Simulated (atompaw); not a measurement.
## Logarithmic derivatives: potassium (K), PAW (atompaw)

| Quantity | Value |
| --- | --- |
| Element | K (Z = 19) |
| Generator | atompaw 4.2.0.5 |
| Type | PAW |
| Functional | LDA (PW92) |
| Relativity | non-relativistic |
| Frozen core | [Ne] |
| Valence charge | 9 |
| Reference configuration | 3s2 3p6 4s1 4p0 |
| Partial waves | 3s (bound): rc 1.70 bohr; 4s (bound): rc 2.35 bohr; 3p (bound): rc 2.30 bohr; 4p (bound, empty): rc 2.55 bohr; 3d channel at -0.05 Ry: rc 2.65 bohr; 3d channel at 1.45 Ry: rc 2.65 bohr |
| Local potential | bessel scheme, radius 1.75 bohr |
| Core correction | smooth core density matched at 2.25 bohr |
| Augmentation charge | sinc compensation charge, radius 2.45 bohr; PAW radius 2.65 bohr; waves and projectors: custom rrkj vanderbiltortho |

The phase is arctan(r·u′/u) with u = r·R(r), unwrapped; energies in Ry, scanned from -5 to 5 Ry. A pole is an energy at which the radial function vanishes at the test radius. The pseudo phase is shifted by a multiple of π to meet the all-electron one at the reference energy, and phase errors are pseudo minus all-electron; the curves can meet again beyond the range given. Levels narrower than the energy grid can be missing from the lists of poles.

Task: For each channel, where are the poles, and over which energies does the pseudopotential scatter like the atom?

Result:

| channel | radius (bohr) | reference energy (Ry) | poles, all-electron | poles, pseudo | unbroken range about the reference energy with phases within 0.05 rad | phase error 1 Ry above the reference energy (rad) |
| --- | --- | --- | --- | --- | --- | --- |
| s | 2.66 | -0.18 | -2.45, 3.58 | -2.45, 3.89 | the whole range | +0.014 |
| p | 2.66 | -0.06 | -1.17, 4.38 | -1.17, 3.31 | below 1.0 | -0.030 |
| d | 2.66 | -0.05 | 0.82 | 0.81 | the whole range | -0.000 |

Phases in the d channel:

```csv
E (Ry),all-electron,pseudo
-5.00,1.405,1.404
-4.76,1.401,1.400
-4.52,1.396,1.396
-4.28,1.391,1.391
-4.04,1.386,1.386
-3.80,1.381,1.380
-3.56,1.375,1.374
-3.32,1.368,1.367
-3.08,1.360,1.359
-2.84,1.351,1.351
-2.60,1.342,1.341
-2.36,1.330,1.330
-2.12,1.317,1.317
-1.88,1.302,1.301
-1.64,1.283,1.282
-1.40,1.259,1.259
-1.16,1.228,1.228
-0.92,1.185,1.185
-0.68,1.121,1.121
-0.44,1.013,1.013
-0.20,0.786,0.785
0.04,0.151,0.151
0.28,-0.899,-0.900
0.52,-1.356,-1.356
0.76,-1.542,-1.542
1.00,-1.650,-1.650
1.24,-1.732,-1.732
1.48,-1.810,-1.810
1.72,-1.900,-1.900
1.96,-2.020,-2.021
2.20,-2.213,-2.214
2.44,-2.568,-2.571
2.68,-3.191,-3.197
2.92,-3.808,-3.811
3.16,-4.153,-4.154
3.40,-4.335,-4.335
3.64,-4.443,-4.442
3.88,-4.515,-4.512
4.12,-4.566,-4.563
4.36,-4.606,-4.601
4.60,-4.637,-4.632
4.84,-4.664,-4.657
```

The atompaw run behind this needed 0.86 s of wall time on one thread (processor not recorded).
